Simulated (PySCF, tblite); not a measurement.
Isomers of C7H13 (doublet state), one GFN2-xTB conformer each. Single-point energies are computed at B3LYP/pcH-1 (PySCF, gas phase, no added dispersion term), electronic only. GFN2-xTB treats the open shell by occupation alone, and not every SCF solution was tested for stability.

Question: Rank them by B3LYP/pcH-1 energy, lowest first (kcal/mol).
A. `[CH3:1][CH2:2][CH2:3][C:4]1[CH2:5][C@H:6]1[CH3:7]` (doublet state) with C1–C2–C3–C4 179°, C2–C3–C4–C5 159°
B. `[CH2:1][C@H:2]([CH3:3])[CH2:4][CH2:5][CH:6]=[CH2:7]` (doublet state) with H–C1–C2–C3 74° and -98°, C1–C2–C4–C5 -63°, C2–C4–C5–C6 177°, C4–C5–C6–C7 118°
C. `[CH2:1][C@H:2]([CH2:3][CH3:4])[CH:5]1[CH2:6][CH2:7]1` (doublet state) with H–C1–C2–C3 -149° and 42°, C1–C2–C3–C4 65°, C1–C2–C5–C6 -84°

Answer: B (0.0), C (6.7), A (7.1).

As drawn, the highest has a three-membered ring, which the lowest lacks. Neighbours under 5.0 kcal/mol apart ([CH2][C@H](CC)C1CC1 and CCC[C]1C[C@H]1C) can change places with a better method, another conformer or zero-point energy. GFN2-xTB itself gives, in the same order: 6.2, 0.0, 0.2. GFN2-xTB puts [CH2][C@H](CC)C1CC1 lowest instead; measured from each level's own lowest isomer, the values differ by up to 6.9 kcal/mol (CCC[C]1C[C@H]1C: 0.2 against 7.1).

What happens when harmonic zero-point energies from GFN2-xTB frequencies are added?

| SMILES | ZPE (kcal/mol) | electronic (kcal/mol) | with ZPE (kcal/mol) |
| --- | --- | --- | --- |
| [CH2][C@H](C)CCC=C | 110.1 | 0.0 | 0.0 |
| [CH2][C@H](CC)C1CC1 | 111.2 | 6.7 | 7.8 |
| CCC[C]1C[C@H]1C | 111.7 | 7.1 | 8.6 |

The zero-point energies span 1.6 kcal/mol. The order is unchanged.

Wall-clock times with 20 atoms in the input, where recorded: PySCF (3 runs), 2.3 to 2.8 min each. They ran on one thread of AMD EPYC or Intel Xeon at 2.5 GHz (where recorded). Some hosts were shared, so the times are rough.
